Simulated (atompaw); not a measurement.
**silver (Ag) PAW (atompaw): all-electron and pseudo phase curves**

atompaw 4.2.0.5 input, output lines left out:

```
Ag 47
LDA-PW scalarrelativistic loggrid 1500 logderivrange -4 5 226
5 5 4 0 0 0
5 0 0
5 1 0
4 2 9
0 0 0
c
c
c
c
v
c
c
c
v
c
v
2
2.55 1.95 2.45 1.30
y
-0.9
n
y
2.5
n
y
-1.35
n
custom rrkj vanderbiltortho sinc
bessel
2.55
2.00
2.55
2.55
2.55
2.55
```

The phase is arctan(r·u′/u) with u = r·R(r), unwrapped; energies in Ry, scanned from -4 to 5 Ry. A pole is an energy at which the radial function vanishes at the test radius. The pseudo phase is shifted by a multiple of π to meet the all-electron one at the reference energy, and phase errors are pseudo minus all-electron; the curves can meet again beyond the range given. Levels narrower than the energy grid can be missing from the lists of poles.

For each channel, where are the poles, and over which energies does the pseudopotential scatter like the atom?

| channel | radius (bohr) | reference energy (Ry) | poles, all-electron | poles, pseudo | unbroken range about the reference energy with phases within 0.05 rad | phase error 1 Ry above the reference energy (rad) |
| --- | --- | --- | --- | --- | --- | --- |
| s | 2.57 | -1.55 | 0.33 | 0.33 | below 2.6 | +0.000 |
| p | 2.57 | -1.06 | 1.60 | 1.60 | below 4.7 | -0.001 |
| d | 2.57 | -2.14 | -1.96, 3.94 | -1.96, 4.08 | the whole range | -0.000 |

Phases in the s channel:

```tsv
E (Ry)	all-electron	pseudo
-4.00	1.276	1.275
-3.76	1.253	1.252
-3.52	1.225	1.224
-3.28	1.189	1.188
-3.04	1.141	1.140
-2.80	1.074	1.073
-2.56	0.974	0.973
-2.32	0.811	0.811
-2.08	0.524	0.523
-1.84	0.027	0.026
-1.60	-0.560	-0.560
-1.36	-0.960	-0.960
-1.12	-1.182	-1.182
-0.88	-1.314	-1.314
-0.64	-1.399	-1.399
-0.40	-1.459	-1.459
-0.16	-1.504	-1.504
0.08	-1.540	-1.540
0.32	-1.570	-1.570
0.56	-1.596	-1.597
0.80	-1.619	-1.621
1.04	-1.641	-1.644
1.28	-1.662	-1.666
1.52	-1.684	-1.690
1.76	-1.706	-1.716
2.00	-1.729	-1.745
2.24	-1.756	-1.780
2.48	-1.786	-1.826
2.72	-1.821	-1.890
2.96	-1.866	-1.991
3.20	-1.924	-2.177
3.44	-2.003	-2.598
3.68	-2.119	-3.448
3.92	-2.302	-4.083
4.16	-2.608	-4.352
4.40	-3.082	-4.484
4.64	-3.592	-4.563
4.88	-3.951	-4.616
```

Cost: the atompaw run behind this took 1.2 s of wall time on one thread (processor not recorded).
